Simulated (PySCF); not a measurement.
An unknown shows these calculated signals:

¹H NMR (300 MHz, computed): δ 8.80 (s, 1H), 8.75 (d, 1H), 7.68 (d, 1H), 7.31 (m, 1H), 2.38 (s, 3H).

¹³C{¹H} NMR (computed): δ 158.7 (CH), 155.4 (CH), 142.3 (CH), 139.6 (C), 128.4 (CH), 21.1 (CH3).

No solvent model, no relativistic terms, one conformer, averaged over atoms made equivalent by symmetry, fast rotation or ring inversion. σ from GIAO-B97-2/pcSseg-2; coordinates at the PBE0-D3(BJ)/def2-TZVP level; PySCF 2.14.0 with density-fitted response routines.

δ = σ(ref) − σ, references computed at the same level: ¹H (σ = 31.64 ppm) and ¹³C (σ = 185.38 ppm) vs TMS.

**Question.** Which of these does the molecule contain: a non-aromatic C=C double bond, a heteroaromatic ring, a CH3CH2 unit, a C≡C triple bond?

**Answer.** 
- A non-aromatic C=C double bond: no.
- A heteroaromatic ring: yes.
- A CH3CH2 unit: no.
- A C≡C triple bond: no.

The data belong to `Cc1cccnc1`, C$_{6}$H$_{7}$N; they needn't prove each group on their own.

Carbon signals by region: 5 in the sp2 and nitrile region (100–160 ppm), 1 below 50 ppm.

Shifts are as computed. Against solution values, carbons near 30 ppm lie about +3 ppm off and those near 130 ppm about +7 ppm. Of 1211 compounds with measured shifts, 218 miss one by over three times the rms of a fit or turn the order of signals round; such compounds aren't used in these exercises. Multiplicities follow the n + 1 count of equivalent neighbours, as no J values were calculated; m marks all less simple cases, F and P coupling included.

Run time: the B97-2/pcSseg-2 NMR shielding run behind this (14 atoms in its input) took 38 s of wall time on one thread of Intel Xeon 6975P-C, with a peak memory of 1.4 GiB. The host was shared, so the time is rough.
